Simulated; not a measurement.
Values are calculated unless marked as measured or tabulated.
V3+, 20 electrons, occupied as [Ar] 3d2 (the NIST ground configuration). Level of theory: Dirac Kohn-Sham, Wu-Cohen GGA, spin-unpolarised, spherical densities, point nucleus; open shells are shared between the two j in proportion to 2j + 1 (a radial shooting solver on a logarithmic mesh with Libxc functionals).

Normalised radial functions P(r) = r R(r) (large component), r in bohr:

r	3d5/2
0.002461	0.0000
0.003129	0.0000
0.003977	0.0000
0.005056	0.0000
0.006479	0.0000
0.008237	0.0000
0.01047	0.0001
0.01331	0.0002
0.01692	0.0004
0.02151	0.0008
0.02735	0.0015
0.03477	0.0030
0.04455	0.0058
0.05664	0.0110
0.072	0.0203
0.09153	0.0365
0.1164	0.0640
0.1479	0.1084
0.188	0.1760
0.239	0.2725
0.3063	0.4038
0.3894	0.5541
0.495	0.7077
0.6293	0.8354
0.8	0.9010
1.017	0.8790
1.293	0.7697
1.644	0.5958
2.106	0.3909
2.677	0.2172
3.404	0.0949
4.327	0.0301

3d5/2: eigenvalue -36.921 eV, 0 radial nodes, <r> = 1.18 bohr, 90 % of the charge inside 1.95 bohr.

Time and hardware: the calculation behind this took 0.12 s on one thread (processor not recorded).
